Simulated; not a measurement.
All numbers were calculated with an electronic-structure code.

A structure relaxed at PBE0-D4/def2-TZVP, charge 0, multiplicity 1:

Cartesian coordinates in Å:
```
O -1.4416 -0.7466 -1.2851
C -0.2361 -0.3012 -0.7311
N -0.3411 -0.1976 0.7044
As 1.0138 0.6409 1.6462
H -2.1337 -0.1600 -0.9628
H 0.5210 -1.0226 -1.0651
H 0.0504 0.6903 -1.1086
H -0.5484 -1.0997 1.1165
H 0.8922 1.9644 0.8983
H 2.2234 0.2321 0.7874
```

(1) Give its formula and SMILES.

(2) Summarise the bond lengths by kind.

Answers

(1) CH6AsNO, `OCN[AsH2]`.

(2) 1 × C–O 1.399 Å; 1 × H–O 0.963 Å; 1 × C–N 1.443 Å; 2 × C–H 1.098 to 1.099 Å; 1 × As–N 1.851 Å; 1 × H–N 1.013 Å; 2 × As–H 1.525 to 1.539 Å.

Wall-clock time of a run on this molecule (10 atoms): PBE0-D4/def2-TZVP relaxation, 26 s. It ran on 4 threads of AMD EPYC 7R43. The host was shared, and the program was a development build.
